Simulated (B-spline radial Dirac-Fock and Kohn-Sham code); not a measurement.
How the binding energies of Pu⁸⁶⁺ add up

System: the Pu⁸⁶⁺ ion, 1s2 2s2 2p4; nuclear rms radius 5.8948 fm (A = 244).

The run's input, task.json:

```json
{"items": [{
  "Z": 94,
  "q": 86,
  "cfg": [[1, 0, 2], [2, 0, 2], [2, 1, 4]],
  "A": 244,
  "rrms": 5.8948,
  "do": ["binding"]
}]}
```

Run with: `python xray_run.py task.json out`

Method: Dirac-Fock (average of configuration) total-energy differences with a finite nucleus, the Breit interaction including its frequency dependence, and self-energy and vacuum-polarisation corrections. Computed with a B-spline atomic structure program. The model has no electron correlation. Energies are counted from the vacuum level.

All terms are in eV, carry their sign (relaxation lowers the binding energy) and add up to the binding energy; ⟨r⟩ is the mean radius of the orbital in the initial state.

```
 subshell  −ε (Koopmans)  relaxation    Breit  self-energy  vacuum polarisation  binding energy  ⟨r⟩ (bohr)
   K (1s)       132947.7      -21.66  -459.25      -376.07                96.71        132187.4       0.013
  L1 (2s)        32507.5       -2.33   -55.50       -65.86                16.29         32400.1       0.054
L2,3 (2p)        28957.4       -2.70   -58.30        -7.71                 0.62         28889.4       0.053
```

For the deepest level, K (1s), the Breit terms make up -0.347 % of the binding energy, QED -0.211 % and orbital relaxation -0.016 %.

Going to the tabulated ground configuration of the next ion removes an electron from L2,3 (2p), computed at 28889.4 eV. NIST lists 27400 ± 240 eV as the ionisation energy of this species (theoretical), -1489.35 eV from the computed value. Where a p, d or f shell is open in either ion the computed value averages over both j values and all terms, while the table refers to the lowest levels; that difference holds spin-orbit splitting (largest in heavy or highly charged ions), term energies where several electrons share open shells, and correlation, and it can reach 10 % or more.
